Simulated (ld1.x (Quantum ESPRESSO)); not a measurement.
## Pm PAW: all-electron and pseudo phase curves

| Property | Result |
| --- | --- |
| Element | promethium (Pm) |
| Generator | ld1.x (Quantum ESPRESSO) 7.5 |
| Type | PAW |
| Functional | PBE |
| Relativity | scalar-relativistic |
| Frozen core | [Kr] 4d10 |
| Valence charge | 15 |
| Reference configuration | 4f5 5s2 5p6 5d0 6s1.75 6p0.25 |
| Partial waves | 5s (bound): rcut 1.85, rcutus 2.05 bohr; 6s (bound): rcut 1.85, rcutus 2.05 bohr; 5p (bound): rcut 2.20, rcutus 3.72 bohr; 6p (bound): rcut 2.20, rcutus 3.72 bohr; 5d (bound, empty): rcut 2.50, rcutus 3.45 bohr; 5d channel at 4.15 Ry: rcut 2.50, rcutus 3.45 bohr; 4f (bound): rcut 1.25, rcutus 1.45 bohr; 4f channel at 0.75 Ry: rcut 1.25, rcutus 1.45 bohr |
| Local potential | all-electron potential smoothed inside 2.80 bohr (lloc = -2) |
| Core correction | Bessel-smoothed model core, default radius (core density twice the valence density) |
| Augmentation charge | PSQ, inside the norm-conserving radii |

The phase is arctan(r·u′/u) with u = r·R(r), unwrapped; energies in Ry, scanned from -5 to 5 Ry. A pole is an energy at which the radial function vanishes at the test radius. The pseudo phase is shifted by a multiple of π to meet the all-electron one at the reference energy, and phase errors are pseudo minus all-electron; the curves can meet again beyond the range given. Levels narrower than the energy grid can be missing from the lists of poles.

```json
{"channel": "s", "radius (bohr)": "4.04", "reference energy (Ry)": "-0.27", "poles, all-electron": "-3.10, 0.60, 4.43", "poles, pseudo": "-3.10, 0.60, 4.36", "unbroken range about the reference energy with phases within 0.05 rad": "below 2.2", "phase error 1 Ry above the reference energy (rad)": "-0.000"}
{"channel": "p", "radius (bohr)": "4.04", "reference energy (Ry)": "-0.10", "poles, all-electron": "-1.67, 1.32", "poles, pseudo": "-1.67, 1.22", "unbroken range about the reference energy with phases within 0.05 rad": "below 1.9", "phase error 1 Ry above the reference energy (rad)": "-0.015"}
{"channel": "d", "radius (bohr)": "4.04", "reference energy (Ry)": "-0.15", "poles, all-electron": "0.10, 2.71", "poles, pseudo": "0.11, 2.80", "unbroken range about the reference energy with phases within 0.05 rad": "below 0.7", "phase error 1 Ry above the reference energy (rad)": "+0.097"}
{"channel": "f", "radius (bohr)": "4.04", "reference energy (Ry)": "-0.18", "poles, all-electron": "-0.17, 1.83, 4.84", "poles, pseudo": "-0.17, 1.83", "unbroken range about the reference energy with phases within 0.05 rad": "below 2.8", "phase error 1 Ry above the reference energy (rad)": "-0.000"}
```

Phases in the d channel:

```json
{"E (Ry)": "-5.00", "all-electron": "1.459", "pseudo": "1.459"}
{"E (Ry)": "-4.74", "all-electron": "1.456", "pseudo": "1.456"}
{"E (Ry)": "-4.48", "all-electron": "1.452", "pseudo": "1.452"}
{"E (Ry)": "-4.22", "all-electron": "1.449", "pseudo": "1.449"}
{"E (Ry)": "-3.96", "all-electron": "1.445", "pseudo": "1.445"}
{"E (Ry)": "-3.70", "all-electron": "1.440", "pseudo": "1.440"}
{"E (Ry)": "-3.44", "all-electron": "1.435", "pseudo": "1.435"}
{"E (Ry)": "-3.18", "all-electron": "1.429", "pseudo": "1.430"}
{"E (Ry)": "-2.92", "all-electron": "1.423", "pseudo": "1.423"}
{"E (Ry)": "-2.66", "all-electron": "1.416", "pseudo": "1.416"}
{"E (Ry)": "-2.40", "all-electron": "1.407", "pseudo": "1.408"}
{"E (Ry)": "-2.14", "all-electron": "1.397", "pseudo": "1.397"}
{"E (Ry)": "-1.88", "all-electron": "1.384", "pseudo": "1.385"}
{"E (Ry)": "-1.62", "all-electron": "1.368", "pseudo": "1.369"}
{"E (Ry)": "-1.36", "all-electron": "1.347", "pseudo": "1.348"}
{"E (Ry)": "-1.10", "all-electron": "1.316", "pseudo": "1.319"}
{"E (Ry)": "-0.84", "all-electron": "1.267", "pseudo": "1.270"}
{"E (Ry)": "-0.58", "all-electron": "1.164", "pseudo": "1.169"}
{"E (Ry)": "-0.32", "all-electron": "0.738", "pseudo": "0.746"}
{"E (Ry)": "-0.06", "all-electron": "-1.292", "pseudo": "-1.289"}
{"E (Ry)": "0.20", "all-electron": "-1.647", "pseudo": "-1.636"}
{"E (Ry)": "0.46", "all-electron": "-1.790", "pseudo": "-1.767"}
{"E (Ry)": "0.72", "all-electron": "-1.954", "pseudo": "-1.898"}
{"E (Ry)": "0.98", "all-electron": "-2.324", "pseudo": "-2.138"}
{"E (Ry)": "1.24", "all-electron": "-3.467", "pseudo": "-2.876"}
{"E (Ry)": "1.50", "all-electron": "-4.247", "pseudo": "-4.012"}
{"E (Ry)": "1.76", "all-electron": "-4.479", "pseudo": "-4.396"}
{"E (Ry)": "2.02", "all-electron": "-4.584", "pseudo": "-4.541"}
{"E (Ry)": "2.28", "all-electron": "-4.645", "pseudo": "-4.620"}
{"E (Ry)": "2.54", "all-electron": "-4.689", "pseudo": "-4.672"}
{"E (Ry)": "2.80", "all-electron": "-4.724", "pseudo": "-4.712"}
{"E (Ry)": "3.06", "all-electron": "-4.757", "pseudo": "-4.748"}
{"E (Ry)": "3.32", "all-electron": "-4.791", "pseudo": "-4.784"}
{"E (Ry)": "3.58", "all-electron": "-4.830", "pseudo": "-4.826"}
{"E (Ry)": "3.84", "all-electron": "-4.886", "pseudo": "-4.884"}
{"E (Ry)": "4.10", "all-electron": "-4.979", "pseudo": "-4.979"}
{"E (Ry)": "4.36", "all-electron": "-5.198", "pseudo": "-5.193"}
{"E (Ry)": "4.62", "all-electron": "-6.061", "pseudo": "-5.966"}
{"E (Ry)": "4.88", "all-electron": "-7.260", "pseudo": "-7.171"}
```

Timing: the run behind this took 1.6 s of wall time on one thread (processor not recorded).
